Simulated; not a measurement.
Computed with an electronic-structure code on PBE0-D4/def2-TZVP structures; ΔE is electronic, products minus reactants. CBS: MP2 limit from def2 TZ/QZ plus the TZ coupled-cluster correction, frozen cores. This one scheme is used for every species. DFT in def2-TZVPP. B3LYP here is the variant with VWN-RPA as its local correlation; programs differ in this.

`[Cl][Al]1[CH]=[CH]1` + H–F → `[F][Al]1[CH]=[CH]1` + HCl  (ligand exchange at the Al–Cl bond)

| level | ΔE (eV) |
| --- | --- |
| PBE-D4 | -0.11 |
| B3LYP-D4 | -0.17 |
| r2SCANh-D4 | -0.13 |
| r2SCAN0-D4 | -0.11 |
| PBE-QIDH | -0.09 |
| r2SCAN | -0.15 |
| HF/def2-TZVPP | -0.15 |
| CCSD/def2-TZVPP | -0.17 |

Task: What does CCSD(T)/CBS give? (Best estimate.)

Result: The calculation gave: -0.13 eV. The listed levels differ from it by 0.02, -0.04, 0.00, 0.02, 0.04, -0.02, -0.02, -0.04 eV.

Largest T1 diagnostic among the species: 0.014.

From PBE to PBE0 (25 % exact exchange), in def2-TZVPP and without D4, ΔE moves by +0.04 eV. At CCSD(T), def2-SVP lies −0.07 eV from the extrapolated value and def2-TZVPP −0.03 eV. The D4 term adds +0.03 eV with B3LYP and +0.02 eV with PBE0; it sums over pairs of atoms, weighted by their polarisabilities, and B3LYP, whose exchange is more repulsive, gets the larger term.

CCSD(T)/CBS has its own doubt, a few kJ/mol and more with outer-core shells, so smaller differences from it don't rank the levels.

Wall times of runs on species here (2 to 6 atoms): CCSD(T)/def2-SVP single point (4 runs), 0.1 to 1.4 s each; B3LYP-D4/def2-TZVPP single point (4 runs), 0.25 to 3.6 s each; r2SCAN0-D4/def2-TZVPP single point (4 runs), 0.45 to 4.6 s each; PBE0-D4/def2-TZVP vibrational analysis (4 runs), 1.2 to 74 s each. They ran on 2 threads of Arm Neoverse V1 (where recorded). Some hosts were shared, so the times are rough. The program was a development build.
